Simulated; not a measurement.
# Nudged elastic band run: AlH7O2Si2

input.yaml

```yaml
crystal:
  periodic: [false, false, false]
  atoms:
    - { symbol: Al, position_ang: [0.374505, -0.087048, -0.19068] }
    - { symbol: O, position_ang: [0.477845, -0.085557, 1.504729] }
    - { symbol: Si, position_ang: [-0.196109, -0.364877, 2.978139] }
    - { symbol: H, position_ang: [-1.402966, -1.236139, 2.861153] }
    - { symbol: H, position_ang: [0.78926, -1.042052, 3.86509] }
    - { symbol: H, position_ang: [-0.608601, 0.92026, 3.609161] }
    - { symbol: H, position_ang: [1.586729, 0.419748, -1.050736] }
    - { symbol: O, position_ang: [-1.039683, -0.639345, -0.947001] }
    - { symbol: Si, position_ang: [-2.540303, -1.300449, -1.040762] }
    - { symbol: H, position_ang: [-2.622615, -2.553285, -0.235561] }
    - { symbol: H, position_ang: [-3.566023, -0.347123, -0.528464] }
    - { symbol: H, position_ang: [-2.861537, -1.625133, -2.457668] }
basis:
  gaussian: { orbitals: "6-31G*" }
hamiltonian:
  xc: pbe0
  dispersion: d4
neb:
  order_check: false
  images: 4
  f_tol: 0.05
  max_iterations: 60
  climbing: false
  final_atoms:
    - { symbol: Al, position_ang: [0.3432584, 0.089026, -1.01520812] }
    - { symbol: O, position_ang: [0.93218942, 0.05853696, 0.91499089] }
    - { symbol: Si, position_ang: [-0.26231783, -0.59975109, 2.00845353] }
    - { symbol: H, position_ang: [-0.51590077, -2.05402512, 1.90269131] }
    - { symbol: H, position_ang: [0.57525644, -0.45759279, 3.25039325] }
    - { symbol: H, position_ang: [-1.44812936, 0.24628337, 2.27398203] }
    - { symbol: H, position_ang: [1.77230416, 0.3276889, 1.31161496] }
    - { symbol: O, position_ang: [-1.08248138, -0.59998857, -0.11499104] }
    - { symbol: Si, position_ang: [-2.62082527, -1.11136333, -0.46906121] }
    - { symbol: H, position_ang: [-3.12078735, -1.92654561, 0.67394648] }
    - { symbol: H, position_ang: [-3.54757257, 0.03830027, -0.66976998] }
    - { symbol: H, position_ang: [-2.63449189, -1.951569, -1.69964208] }
  initial_path:
    images:
      - { positions_ang: [[0.374505, -0.087048, -0.19068], [0.477845, -0.085557, 1.504729], [-0.196109, -0.364877, 2.978139], [-1.402966, -1.236139, 2.861153], [0.78926, -1.042052, 3.86509], [-0.608601, 0.92026, 3.609161], [1.586729, 0.419748, -1.050736], [-1.039683, -0.639345, -0.947001], [-2.540303, -1.300449, -1.040762], [-2.622615, -2.553285, -0.235561], [-3.566023, -0.347123, -0.528464], [-2.861537, -1.625133, -2.457668]] }
      - { positions_ang: [[0.22773962, -0.05620645, -0.11392451], [0.79414182, -0.05339317, 1.51392494], [-0.13928737, -0.37822059, 2.78131738], [-1.23290165, -1.23479996, 2.40599721], [0.63319815, -1.07660555, 3.78560547], [-0.65899122, 0.88194214, 3.32655942], [1.65282243, 0.24504898, -0.53651084], [-1.23515858, -0.3871228, -0.92752529], [-2.59780995, -1.27081348, -0.95774581], [-2.49060107, -2.41880561, -0.07526027], [-3.73006239, -0.46942989, -0.5043863], [-2.83258781, -1.72259363, -2.3306514]] }
      - { positions_ang: [[0.08097425, -0.0253649, -0.03716902], [1.11043864, -0.02122934, 1.52312089], [-0.08246574, -0.39156417, 2.58449575], [-1.0628373, -1.23346091, 1.95084143], [0.47713631, -1.1111591, 3.70612094], [-0.70938144, 0.84362429, 3.04395784], [1.71891586, 0.07034996, -0.02228567], [-1.43063415, -0.1349006, -0.90804958], [-2.6553169, -1.24117795, -0.87472962], [-2.35858713, -2.28432622, 0.08504045], [-3.89410178, -0.59173678, -0.4803086], [-2.80363862, -1.82005426, -2.2036348]] }
      - { positions_ang: [[0.07472493, 0.0098499, -0.20207465], [1.20130753, 0.00758945, 1.40517327], [-0.09570751, -0.43853899, 2.39055866], [-0.88542426, -1.39703814, 1.75914909], [0.43433559, -0.99426726, 3.58318159], [-0.87728711, 0.70882896, 2.77692205], [1.75603089, 0.05193814, 0.45018452], [-1.43919383, -0.12702932, -0.74164759], [-2.67142135, -1.20336082, -0.76038946], [-2.4582216, -2.15897834, 0.26694195], [-3.8904117, -0.51465213, -0.50856979], [-2.75822959, -1.88534146, -2.05202962]] }
      - { positions_ang: [[0.20899166, 0.04943795, -0.60864139], [1.06674847, 0.0330632, 1.16008208], [-0.17901267, -0.51914504, 2.19950609], [-0.70066252, -1.72553163, 1.8309202], [0.50479602, -0.72593003, 3.41678742], [-1.16270823, 0.47755617, 2.52545204], [1.76416753, 0.18981352, 0.88089974], [-1.2608376, -0.36350895, -0.42831932], [-2.64612331, -1.15736207, -0.61472534], [-2.78950448, -2.04276197, 0.47044421], [-3.71899213, -0.23817593, -0.58916989], [-2.69636074, -1.91845523, -1.87583585]] }
      - { positions_ang: [[0.3432584, 0.089026, -1.01520812], [0.93218942, 0.05853696, 0.91499089], [-0.26231783, -0.59975109, 2.00845353], [-0.51590077, -2.05402512, 1.90269131], [0.57525644, -0.45759279, 3.25039325], [-1.44812936, 0.24628337, 2.27398203], [1.77230416, 0.3276889, 1.31161496], [-1.08248138, -0.59998857, -0.11499104], [-2.62082527, -1.11136333, -0.46906121], [-3.12078735, -1.92654561, 0.67394648], [-3.54757257, 0.03830027, -0.66976998], [-2.63449189, -1.951569, -1.69964208]] }
```

Launched with:

```bash
$ dft run input.yaml --threads 2 --pin off --max-ram 3072MiB --backend cpu --events-out ev --progress --plain --runs-dir out
```

Output, in part (warnings, iteration lines, the closing report on the highest movable image, with atoms numbered from 0):

```
NEB end point (image 0): max|allowed force component| = 2.166e-2 eV/Å (the criterion of neb.relax_end_points is 1.000e-2)
NEB end point (image 5): max|allowed force component| = 1.368e-2 eV/Å (the criterion of neb.relax_end_points is 1.000e-2)
NEB iter   1: max|band force component| = 2.118e1 eV/Å  barrier→ = 5.5358 eV  barrier← = 3.9189 eV  Δτ_max = 0.2000 Å  (151 SCF iters)
NEB iter   2: max|band force component| = 3.777e0 eV/Å  barrier→ = 3.7632 eV  barrier← = 2.1462 eV  Δτ_max = 0.2000 Å  (112 SCF iters)
NEB iter   3: max|band force component| = 1.418e0 eV/Å  barrier→ = 2.8997 eV  barrier← = 1.2828 eV  Δτ_max = 0.2000 Å  (112 SCF iters)
NEB iter   4: max|band force component| = 1.082e0 eV/Å  barrier→ = 2.4537 eV  barrier← = 0.8368 eV  Δτ_max = 0.2000 Å  (110 SCF iters)
NEB iter   5: max|band force component| = 1.170e0 eV/Å  barrier→ = 2.1435 eV  barrier← = 0.5266 eV  Δτ_max = 0.1008 Å  (110 SCF iters)
NEB iter   6: max|band force component| = 4.349e-1 eV/Å  barrier→ = 2.0030 eV  barrier← = 0.3860 eV  Δτ_max = 0.1996 Å  (113 SCF iters)
NEB iter   7: max|band force component| = 3.429e-1 eV/Å  barrier→ = 1.9162 eV  barrier← = 0.2993 eV  Δτ_max = 0.1037 Å  (112 SCF iters)
NEB iter   8: max|band force component| = 2.494e-1 eV/Å  barrier→ = 1.8799 eV  barrier← = 0.2630 eV  Δτ_max = 0.1393 Å  (105 SCF iters)
NEB iter   9: max|band force component| = 3.288e-1 eV/Å  barrier→ = 1.8711 eV  barrier← = 0.2542 eV  Δτ_max = 0.0703 Å  (108 SCF iters)
NEB iter  10: max|band force component| = 3.902e-1 eV/Å  barrier→ = 1.9158 eV  barrier← = 0.2989 eV  Δτ_max = 0.0352 Å  (104 SCF iters)
NEB iter  11: max|band force component| = 2.255e-1 eV/Å  barrier→ = 1.9318 eV  barrier← = 0.3149 eV  Δτ_max = 0.0351 Å  (107 SCF iters)
NEB iter  12: max|band force component| = 1.106e-1 eV/Å  barrier→ = 1.9005 eV  barrier← = 0.2836 eV  Δτ_max = 0.0699 Å  (105 SCF iters)
NEB iter  13: max|band force component| = 1.326e-1 eV/Å  barrier→ = 1.8479 eV  barrier← = 0.2310 eV  Δτ_max = 0.0351 Å  (103 SCF iters)
NEB iter  14: max|band force component| = 9.601e-2 eV/Å  barrier→ = 1.8397 eV  barrier← = 0.2228 eV  Δτ_max = 0.0350 Å  (103 SCF iters)
NEB iter  15: max|band force component| = 6.993e-2 eV/Å  barrier→ = 1.8273 eV  barrier← = 0.2104 eV  Δτ_max = 0.0350 Å  (103 SCF iters)
NEB iter  16: max|band force component| = 8.291e-2 eV/Å  barrier→ = 1.8188 eV  barrier← = 0.2019 eV  Δτ_max = 0.0175 Å  (103 SCF iters)
NEB iter  17: max|band force component| = 6.127e-2 eV/Å  barrier→ = 1.8138 eV  barrier← = 0.1968 eV  Δτ_max = 0.0175 Å  (95 SCF iters)
NEB iter  18: max|band force component| = 3.875e-2 eV/Å  barrier→ = 1.8089 eV  barrier← = 0.1920 eV  Δτ_max = 0.0000 Å  (203 SCF iters)
Total energy: -26547.32894635 eV, -975.5963443526 hartree
Atom 0 at     0.214815    -0.084114    -0.904368 Å, force    -0.015021     0.028277    -0.146100 eV/Å
Atom 1 at     0.811856     0.071260     1.133650 Å, force     0.087572    -0.119361    -0.070256 eV/Å
Atom 2 at     0.018662    -0.349016     2.600275 Å, force    -0.003094    -0.026783    -0.048674 eV/Å
Atom 3 at    -0.670717    -1.651725     2.475367 Å, force     0.011126    -0.019893    -0.010841 eV/Å
Atom 4 at     1.091926    -0.439604     3.628625 Å, force    -0.013828     0.005026    -0.029204 eV/Å
Atom 5 at    -0.928699     0.734726     2.944428 Å, force     0.018561     0.002802    -0.087821 eV/Å
Atom 6 at     1.762164    -0.122463     1.074656 Å, force    -0.044304     0.107837     0.240065 eV/Å
Atom 7 at    -1.385942    -0.560340    -0.365824 Å, force    -0.023133     0.011085     0.088606 eV/Å
Atom 8 at    -2.784166    -1.219209    -0.921587 Å, force    -0.003268     0.002840     0.025294 eV/Å
Atom 9 at    -3.002069    -2.568990    -0.321609 Å, force    -0.019274    -0.004562     0.001941 eV/Å
Atom 10 at    -3.954313    -0.364569    -0.567496 Å, force    -0.009635     0.003776     0.009159 eV/Å
Atom 11 at    -2.783015    -1.386957    -2.408716 Å, force     0.014298     0.008958     0.027831 eV/Å
Dipole moment:     0.360506    -0.049637     0.753274 e Å
```

The forces met the threshold. Neighbouring images differ by up to 1.7 eV, so the band resolves the path poorly. No image climbed, so the highest image needn't sit at the top of the path. A band with more images between the same ends climbed to 3.01 eV, so this one has probably stepped over the top. The orbitals stay closed-shell, which can raise the energy where a bond breaks towards radicals; this wasn't checked here.

Final band (atoms are numbered from 1 in the order of the input):

| image | path coordinate (Å) | energy (eV) | Al1–H7 (Å) | O2–H7 (Å) |
| --- | --- | --- | --- | --- |
| 0 | 0.00 | 0.00 | 1.57 | 2.83 |
| 1 | 1.36 | 0.05 | 1.57 | 2.79 |
| 2 | 2.72 | 1.78 | 1.62 | 1.99 |
| 3 | 4.08 | 1.81 | 2.51 | 0.97 |
| 4 | 5.44 | 1.64 | 2.73 | 0.97 |
| 5 | 6.80 | 1.62 | 2.74 | 0.97 |

Time of the run: 4.2 min on 2 threads of Arm Neoverse V1, on a shared host, peak memory 0.23 GiB.
